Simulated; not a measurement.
Reaction (ligand exchange at a Y–O bond): `C[O][Y]([CH3])[F]` + H–F → `[CH3][Y]([F])[F]` + CH₃OH

Gas-phase electronic energies from the program, PBE0-D4/def2-TZVP geometries. CBS: MP2 limit from def2 TZ/QZ plus the TZ coupled-cluster correction, frozen cores. This one scheme is used for every species. DFT in def2-TZVPP. Elements past krypton have def2 core potentials. For Y outer-core shells are correlated without core-valence functions, which leaves a few kJ/mol of doubt a bond. Each species was taken in one conformer, which may not be the lowest.

`C[O][Y]([CH3])[F]`:

Cartesian coordinates in Å:
```
C 1.255 -1.990 -0.795
O 0.437 -1.148 -0.055
Y -0.930 -0.013 0.877
C -0.640 2.309 0.531
F -2.826 -0.628 1.106
H 1.861 -2.627 -0.139
H 1.942 -1.418 -1.430
H 0.667 -2.650 -1.446
H -1.360 2.930 1.079
H -0.766 2.565 -0.530
H 0.362 2.670 0.803
```

H–F:

```xyz
2

F     0.318    0.224    0.245
H    -0.318   -0.224   -0.245
```

`[CH3][Y]([F])[F]`:

Cartesian coordinates in Å:
```
C -0.563 -0.585 0.708
Y 0.391 0.778 -0.952
F 1.144 2.505 -0.300
F 1.253 -0.204 -2.457
H -0.178 -1.612 0.680
H -0.392 -0.208 1.723
H -1.655 -0.674 0.598
```

CH₃OH:

Cartesian coordinates in Å:
```
C 0.200 0.251 -0.154
O -0.956 -0.516 0.091
H -0.050 0.964 -0.940
H 1.041 -0.361 -0.506
H 0.523 0.816 0.729
H -0.758 -1.154 0.780
```

| level | ΔE (kJ/mol) |
| --- | --- |
| PBE0-D4 | -52.1 |
| r2SCANh-D4 | -54.4 |
| ωB97X-V | -56.4 |
| CCSD/CBS(def2) | -49.0 |

Question: What does CCSD(T)/CBS give? (Best estimate.)

Answer: Computed: -47.0 kJ/mol. The listed levels differ from it by -5.1, -7.4, -9.4, -2.0 kJ/mol.

Largest T1 diagnostic among the species: 0.015.

The D4 term adds +4.0 kJ/mol with B3LYP and +2.4 kJ/mol with PBE0; it sums over pairs of atoms, weighted by their polarisabilities, and B3LYP, whose exchange is more repulsive, gets the larger term. In def2-TZVPP, CCSD(T) changes the Hartree–Fock value by +15.8 kJ/mol (the triples alone add +2.0 kJ/mol) and MP2 changes it by +19.4 kJ/mol.

B3LYP here is the variant with VWN-RPA as its local correlation; programs differ in this.

CCSD(T)/CBS has its own doubt, a few kJ/mol and more with outer-core shells, so smaller differences from it don't rank the levels.

Wall times of runs on species here (2 to 11 atoms): PBE0-D4/def2-TZVPP single point (4 runs), 0.15 to 1.7 s each; r2SCANh-D4/def2-TZVPP single point (4 runs), 0.45 to 2.4 s each; wB97X-V/def2-TZVPP single point (4 runs), 0.4 to 4.3 s each; PBE0-D4/def2-TZVP relaxation (4 runs), 0.76 to 38 s each; CCSD(T)/def2-TZVPP single point (4 runs), 0.25 to 77 s each; PBE0-D4/def2-TZVP vibrational analysis (4 runs), 1.2 to 81 s each. They ran on 2 to 4 threads (processor not recorded). The program was a development build.
